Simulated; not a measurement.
Species: the curium ion Cm+. Configuration: [Rn] 5f7 7s2. All-electron calculation, scalar-relativistic Kohn-Sham, r2SCAN, spin-polarised, spherical densities, finite nucleus; open shells are filled with parallel spins first (spin-orbit coupling, left out, can overturn this in heavy ions); meta-GGA in the generalised Kohn-Sham scheme; Fermi nuclear charge, rms radius 5.8153 fm. Program: a radial shooting solver on a logarithmic mesh with Libxc functionals.

Local quantities along the radius. ELF = 1/(1 + alpha^2) is the electron localisation function; alpha = (tau - tau_W)/tau_unif compares the Pauli kinetic energy density with that of the uniform gas (summed over spins). tau is taken from the large components.

r (bohr),ELF,alpha
0.00136,0.999,0.02436
0.001873,0.999,0.03078
0.002559,0.998,0.04122
0.003524,0.996,0.06057
0.004852,0.990,0.09940
0.006629,0.967,0.1834
0.009129,0.866,0.3931
0.01257,0.568,0.8722
0.01718,0.341,1.390
0.02365,0.453,1.099
0.03231,0.702,0.6512
0.0445,0.710,0.6398
0.06128,0.413,1.193
0.08372,0.437,1.135
0.1153,0.701,0.6528
0.1588,0.456,1.091
0.2169,0.406,1.209
0.2987,0.716,0.6297
0.4114,0.431,1.150
0.562,0.431,1.150
0.7739,0.626,0.7737
1.066,0.439,1.130
1.456,0.541,0.9205
2.005,0.428,1.157
2.761,0.169,2.217
3.772,0.558,0.8905
5.195,0.947,0.2365
7.154,0.983,0.1315
9.774,0.945,0.2418

On this mesh the ELF has minima near r = 0.017, 0.072, 0.19, 0.48, 1.1, 2.8 bohr, which separate the shells, and maxima near 0.038 (0.75), 0.12 (0.70), 0.30 (0.72), 0.77 (0.63), 1.7 (0.54), 7.2 (0.98).

Self-consistent cycle (total energy in hartree, residual of the potential): 1: -31192.41058, 1e+01; 2: -31200.95181, 7e+00; 3: -31202.80442, 1e+00; 4: -31202.98546, 1e-01; 5: -31203.05076, 2e-01; 6: -31203.05596, 4e-02; 7: -31203.05821, 2e-03; 8: -31203.05820, 5e-04; 9: -31203.05822, 3e-04; 10: -31203.05821, 6e-05; 11: -31203.05822, 4e-05; 12: -31203.05821, 1e-05; 13: -31203.05821, 6e-06.

Time and hardware: the calculation behind this took 0.49 s (wall time) on one thread of Arm Neoverse N1. The host was shared, so the time is rough.
